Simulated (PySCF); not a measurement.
C4H10B, SMILES CC[B]CC, multiplicity 2. Atoms are numbered in the order given.

```xyz
15

C      2.5858    -0.0584     0.0118
C      1.0936    -0.0078    -0.3384
B      0.0345    -0.0709     0.7992
C     -1.5216    -0.0043     0.7105
C     -2.1635     0.0966    -0.6856
H      2.8699     0.7897     0.6671
H      2.8343    -0.9874     0.5637
H      3.2307    -0.0182    -0.8903
H      0.8519     0.9070    -0.9376
H      0.8182    -0.8391    -1.0376
H     -1.8298     0.8560     1.3531
H     -1.9246    -0.8789     1.2742
H     -1.9035    -0.7797    -1.3145
H     -1.8142     0.9991    -1.2281
H     -3.2710     0.1494    -0.6356
```
Charge 0, spin multiplicity 2.

Geometry optimised at PBE-D3(BJ)/def2-SVP. The isomer is the one that the SMILES or the coordinates give; other isomers of the formula were not compared. The values are those of a single conformer.

Method: PBE-D3(BJ)/def2-SVP (PySCF).

No scaling factor is applied to the harmonic values.

A small imaginary wavenumber (i) marks a very flat motion, where grid noise or a shallow saddle decides the sign.

Computed normal modes with their intensities:
```
mode  ν (cm⁻¹)  IR (km/mol)  moving atoms (share of kinetic energy)
----  --------  -----------  --------------------------------------
1          16i          6.2                          H 58 %, B 36 %
2           31          0.7                          H 64 %, C 34 %
3          131          0.2                  C 56 %, H 30 %, B 14 %
4          202          1.0                          H 80 %, C 20 %
5          242          3.6                          H 84 %, B 11 %
6          275          1.5                          C 66 %, H 28 %
7          435          0.1                          H 76 %, C 23 %
8          484          1.3                  C 55 %, H 26 %, B 19 %
9          600          2.3                  H 60 %, C 26 %, B 15 %
10         763          3.4                  B 41 %, C 34 %, H 25 %
11         875          6.3                                  H 93 %
12         917         13.1                          H 63 %, C 31 %
13         922          3.0                          H 83 %, C 14 %
14         947          0.6                          H 73 %, C 23 %
15        1020          4.8                  C 41 %, H 40 %, B 19 %
16        1023          5.1                          C 66 %, H 30 %
17        1083         27.0                  H 56 %, B 23 %, C 22 %
18        1186          0.5                          H 77 %, C 23 %
19        1191          0.1                          H 79 %, C 20 %
20        1222          0.8                          H 52 %, C 46 %
21        1295         69.8                  H 59 %, C 28 %, B 13 %
22        1323          8.9                          H 78 %, C 17 %
23        1333          0.9                          H 76 %, C 16 %
24        1343          0.4                          H 82 %, C 18 %
25        1349          0.5                          H 76 %, C 23 %
26        1421          4.8                                  H 96 %
27        1423         10.0                                  H 95 %
28        1424          4.2                                  H 97 %
29        1427         10.4                                  H 97 %
30        2894         23.1                                  H 94 %
31        2932          5.5                           H 91 %, C 9 %
32        2939         10.0                                  H 94 %
33        2964         33.7                                  H 97 %
34        2969         40.0                                  H 97 %
35        2972          1.2                           H 91 %, C 9 %
36        3047         26.8                           H 91 %, C 9 %
37        3053         22.0                           H 91 %, C 9 %
38        3054         20.0                           H 91 %, C 9 %
39        3062         18.0                           H 91 %, C 9 %
```
